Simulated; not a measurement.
Hs1.5+, 106.5 electrons, occupied as [Rn] 5f14 6d3 7s2 7p1.5 (fractional occupations, a model configuration). Calculated with a radial shooting solver on a logarithmic mesh with Libxc functionals: scalar-relativistic Kohn-Sham, SCAN, spin-unpolarised, spherical densities, finite nucleus; meta-GGA in the generalised Kohn-Sham scheme; Fermi nuclear charge, rms radius 5.97 fm (estimated from 0.836 A^(1/3) + 0.57 fm).

Unscreened Slater integrals over Kohn-Sham orbitals (eV).

\begin{tabular}{lr}
integral & value \\ \hline
F0(7p,7p) & 7.4278 \\
F2(7p,7p) & 4.0719 \\
F0(7p,7s) & 8.3697 \\
G1(7p,7s) & 4.3780 \\
F0(7p,6d) & 8.8922 \\
F2(7p,6d) & 3.3360 \\
G1(7p,6d) & 1.6433 \\
G3(7p,6d) & 1.3221 \\
F0(7p,5f) & 9.6785 \\
F2(7p,5f) & 1.5173 \\
G2(7p,5f) & 0.38158 \\
G4(7p,5f) & 0.34508 \\
F0(7s,7s) & 10.102 \\
F0(7s,6d) & 11.284 \\
G2(7s,6d) & 3.9446 \\
F0(7s,5f) & 12.883 \\
G3(7s,5f) & 0.66419 \\
F0(6d,6d) & 13.546 \\
F2(6d,6d) & 7.2718 \\
F4(6d,6d) & 4.8833 \\
F0(6d,5f) & 16.855 \\
F2(6d,5f) & 5.1068 \\
F4(6d,5f) & 2.5685 \\
G1(6d,5f) & 1.9132 \\
G3(6d,5f) & 1.6642 \\
G5(6d,5f) & 1.3264 \\
F0(5f,5f) & 30.832 \\
F2(5f,5f) & 15.632 \\
F4(5f,5f) & 10.375 \\
F6(5f,5f) & 7.6901 \\
\end{tabular}

Derived for the open shells (J is the average intra-shell exchange parameter used in DFT+U). 6d: Racah B = F2/49 - 5 F4/441 = 0.09304 eV, C = 35 F4/441 = 0.3876 eV, C/B = 4.17, F4/F2 = 0.672, J = (F2 + F4)/14 = 0.8682 eV. 7p: J = F2/5 = 0.8144 eV.

Run time: the calculation behind this took 0.18 s on one thread (processor not recorded).
